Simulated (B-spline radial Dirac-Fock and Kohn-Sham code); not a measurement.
# Ionisation cross sections of Be⁺ by electron impact

System: beryllium as Be⁺, [He] 2s1.

The run's input, task.json:

```json
{"items": [{
  "Z": 4,
  "q": 1,
  "cfg": [[1, 0, 2], [2, 0, 1]],
  "A": 9,
  "rrms": 2.519,
  "do": "impact",
  "T": [10.0, 15.0, 20.0, 30.0, 40.0, 50.0, 70.0, 100.0, 150.0, 200.0, 300.0, 500.0, 1000.0, 2000.0, 3000.0, 5000.0, 10000.0, 15000.0, 20000.0, 30000.0, 50000.0, 100000.0, 200000.0, 300000.0, 1000000.0],
  "ie": 18.2111
}]}
```

Launch: `python xray2_run.py task.json out`

Calculated with a radial B-spline solver, using the relativistic binary-encounter-Bethe (RBEB) model with Dirac-Fock orbital kinetic energies; direct ionisation only. For shells bound by less than 100 eV the term U + B of the denominator is divided by n when n is 3 or more, and by 2 for n = 1, 2 in singly charged ions. Excitation-autoionisation and multiple ionisation are left out; it is a semi-empirical estimate, least reliable for totals near the maximum.

Orbital inputs (open shells are filled statistically over j, and the NIST value is set on the highest orbital of the configuration average):

```csv
subshell,N,B (eV),source of B,U (eV)
1s,2,139.8,Dirac-Fock −ε,184.8
2s,1,18.21,NIST ionisation energy,19.12
```

Question: What cross sections does the model give, and where is the maximum?

Answer: On this grid the total peaks at 70 eV with 0.440 × 10⁻¹⁶ cm², about 3.8 times the lowest threshold.

```
T (eV)  total (b)  K shell (b)  L shell (b)
    20   4.88e+06            –     4.88e+06
    30   2.66e+07            –     2.66e+07
    40   3.72e+07            –     3.72e+07
    50   4.19e+07            –     4.19e+07
    70   4.40e+07            –     4.40e+07
   100   4.16e+07            –     4.16e+07
   150   3.59e+07        75400     3.58e+07
   200   3.15e+07       435000     3.10e+07
   300   2.53e+07       880000     2.44e+07
   500   1.84e+07     1.16e+06     1.73e+07
  1000   1.14e+07     1.11e+06     1.03e+07
  2000   6.71e+06       836000     5.87e+06
  3000   4.86e+06       661000     4.20e+06
  5000   3.20e+06       471000     2.73e+06
 10000   1.80e+06       283000     1.52e+06
 15000   1.28e+06       207000     1.08e+06
 20000   1.01e+06       165000       845000
 30000     725000       121000       604000
 50000     484000        82000       402000
100000     293000        50400       242000
200000     193000        33600       159000
300000     160000        28100       132000
 1e+06     122000        21900       100000
```
